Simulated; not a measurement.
Polarisabilities and homonuclear dispersion coefficients (atomic units). Code: a radial shooting solver on a logarithmic mesh with Libxc functionals. Model: non-relativistic Kohn-Sham, LDA (Slater exchange, Perdew-Wang correlation), spin-polarised, spherical densities, point nucleus; open shells are filled with parallel spins first (spin-orbit coupling, left out, can overturn this in heavy ions). Response by self-consistent Sternheimer equations with the Hartree and adiabatic LDA kernel. For heavy and open-shell atoms this level of theory can miss by tens of per cent. "Uncoupled" leaves out the induced potential. Quadrupole and octupole values are given only where no p, d or f shell is open. The Sternheimer factor gamma scales a distant field gradient at the nucleus by 1 - gamma.

species,configuration,alpha1 (bohr^3),"alpha1, uncoupled",alpha2 (bohr^5),alpha3 (bohr^7),C6,C8,Sternheimer gamma,recommended alpha1
Sr+,[Kr] 5s1,87.65,112.0,2079,16700,735.7,61220,-4.05,-
Cd,[Kr] 4d10 5s2,52.80,100.4,527.6,9450,481.0,26610,-20.6,46 +/- 2
O2+,[He] 2s2 2p2,1.736,2.517,-,-,2.321,-,-,-
P2+,[Ne] 3s2 3p1,9.098,15.42,-,-,32.52,-,-,-
Fe,[Ar] 3d6 4s2,58.50,107.1,-,-,514.9,-,-,62 +/- 4
Tc,[Kr] 4d5 5s2,84.82,165.5,-,-,968.7,-,-,79 +/- 10
Br2+,[Ar] 3d10 4s2 4p3,8.369,13.35,-,-,40.58,-,-,-
Kr3+,[Ar] 3d10 4s2 4p3,5.541,8.940,-,-,21.95,-,-,-

Recommended values: Schwerdtfeger and Nagle, table of static dipole polarisabilities (2023 update), measured or computed.

Beside tabulated values, note that relativity, absent from the non-relativistic runs, is large for the heavy elements.

Time and hardware: 8 timed runs behind this needed 0.2 to 1.2 s of wall time each (median 0.74 s), on one thread (processor not recorded).
